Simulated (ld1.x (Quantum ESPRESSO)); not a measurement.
# Pseudopotential generation for Np (Z = 93): RRKJ, PBEsol, scalar-relativistic.

ld1.x (Quantum ESPRESSO) 7.5 was run on this input:

```
&input
   title='Np', zed=93., rel=1, dft='PBESOL', iswitch=3,
   config='[Rn] 5f4 6d1 7s2 7p0',
   nld=4, rlderiv=3.75, eminld=-4.0, emaxld=5.0, deld=0.02
 /
 &inputp
   pseudotype=2, tm=.false., rho0=0.005, lloc=1,
   nlcc=.false.,
   file_pseudopw='Np.UPF', file_wfcaegen='ae.wfc', file_wfcncgen='nc.wfc', file_beta='beta', file_chi='chi'
 /
4
7S  1  0   2.00   0.00  2.95  2.95  0.0
6D  3  2   1.00   0.00  3.45  3.45  0.0
5F  4  3   4.00   0.00  1.80  1.80  0.0
6P  2  1   6.00   0.00  1.60  1.60  0.0
 &test
   configts(1)='5f4 6p6 6d1 7s2 7p0'
 /
```

Command:

```bash
ld1.x < Np.in > Np.out
```

Resulting log (shortened: banner, matrices, multipoles, cross overlaps and the repeated all-electron block are left out):

```
[... start of the log left out ...]
     s(2S/2S) =  1.000000  <r> =   0.0563  <r2> =    0.0038  r(max) =   0.0476
     s(2P/2P) =  1.000000  <r> =   0.0527  <r2> =    0.0034  r(max) =   0.0410
     s(3S/3S) =  1.000000  <r> =   0.1454  <r2> =    0.0242  r(max) =   0.1343
     s(3P/3P) =  1.000000  <r> =   0.1500  <r2> =    0.0261  r(max) =   0.1377
     s(4S/4S) =  1.000000  <r> =   0.3146  <r2> =    0.1116  r(max) =   0.2989
     s(4P/4P) =  1.000000  <r> =   0.3395  <r2> =    0.1308  r(max) =   0.3222
     s(3D/3D) =  1.000000  <r> =   0.1365  <r2> =    0.0218  r(max) =   0.1127
     s(5S/5S) =  1.000000  <r> =   0.6524  <r2> =    0.4756  r(max) =   0.6172
     s(5P/5P) =  1.000000  <r> =   0.7354  <r2> =    0.6068  r(max) =   0.6907
     s(4D/4D) =  1.000000  <r> =   0.3521  <r2> =    0.1426  r(max) =   0.3222
     s(6S/6S) =  1.000000  <r> =   1.4352  <r2> =    2.3010  r(max) =   1.3230
     s(5D/5D) =  1.000000  <r> =   0.8616  <r2> =    0.8429  r(max) =   0.7826
     s(4F/4F) =  1.000000  <r> =   0.3474  <r2> =    0.1411  r(max) =   0.2808
     s(6P/6P) =  1.000000  <r> =   1.7810  <r2> =    3.5740  r(max) =   1.5760
     s(5F/5F) =  1.000000  <r> =   1.4115  <r2> =    2.5080  r(max) =   1.0176
     s(6D/6D) =  1.000000  <r> =   3.2369  <r2> =   12.6410  r(max) =   2.3511
     s(7S/7S) =  1.000000  <r> =   3.9788  <r2> =   17.9021  r(max) =   3.4209
     s(7P/7P) =  1.000000  <r> =   6.0062  <r2> =   41.6263  r(max) =   4.8545

     ------------------------ End of All-electron run ------------------------

     --------------------- Generating NC pseudopotential ---------------------

      Generating local pot.: lloc=1, matching radius rcloc =   1.6000
     Message from routine compute phi:
     negative determinant

      ld=   0.231394 f2ae -0.368349 faenor  0.229768
           0        1294        1293   101.23054170707820

 %%%%%%%%%%%%%%%%%%%%%%%%%%%%%%%%%%%%%%%%%%%%%%%%%%%%%%%%%%%%%%%%%%%%%%%%%%%%%%
     Error in routine compute_chi (1):
     n is too large
 %%%%%%%%%%%%%%%%%%%%%%%%%%%%%%%%%%%%%%%%%%%%%%%%%%%%%%%%%%%%%%%%%%%%%%%%%%%%%%

     stopping ...
```

The run stopped because near the origin the numerical χ = (ε − T − V_loc)φ did not join its small-r series within 0.05 bohr.

The run took about 0.14 s on one core of a shared server CPU.
